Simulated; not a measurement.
Values are calculated unless marked as measured or tabulated.
Species: Bh15+. Configuration: [Rn] 5f6. Level of theory: scalar-relativistic Kohn-Sham, BLYP, spin-polarised, spherical densities, point nucleus; open shells are filled with parallel spins first (spin-orbit coupling, left out, can overturn this in heavy ions) (a radial shooting solver on a logarithmic mesh with Libxc functionals).

Radial electron density D(r) = 4 pi r^2 rho(r):

r (bohr)  D(r) (e/bohr)   spin D(r)
0.001097          58.51   -0.000128
0.001452          76.60   -0.000163
0.001921          97.72   -0.000201
0.002541          120.5   -0.000237
0.003389          142.8   -0.000268
0.004485          158.9   -0.000288
0.005934          165.1   -0.000312
0.007851          159.2   -0.000389
0.01047           145.8   -0.000630
0.01385           139.8    -0.00116
0.01833           156.6    -0.00201
0.02426           194.2    -0.00275
0.03235           220.9    -0.00127
0.0428            204.1      0.0121
0.05664           175.6      0.0807
0.07494           194.2       0.350
0.09995           217.9        1.15
0.1322            171.3        2.56
0.175             145.5        3.62
0.2315            167.2        2.40
0.3063            118.9      0.0546
0.4086            66.80        2.35
0.5406            60.73        8.93
0.7153            40.69        10.4
0.9464            22.69        5.31
1.262             9.593        1.06
1.67              1.707      0.0567
2.21            0.08612    -0.00117
2.924         0.0007996  -0.0000386

D(r) has 4 maxima, at r = 0.00593, 0.0334, 0.0960, 0.230 bohr, and minima at 0.0133, 0.0594, 0.165 bohr, inside which lie 1.79, 10.60, 30.17 electrons.

Timing: the calculation behind this took 0.38 s (wall time) on one thread (processor not recorded).
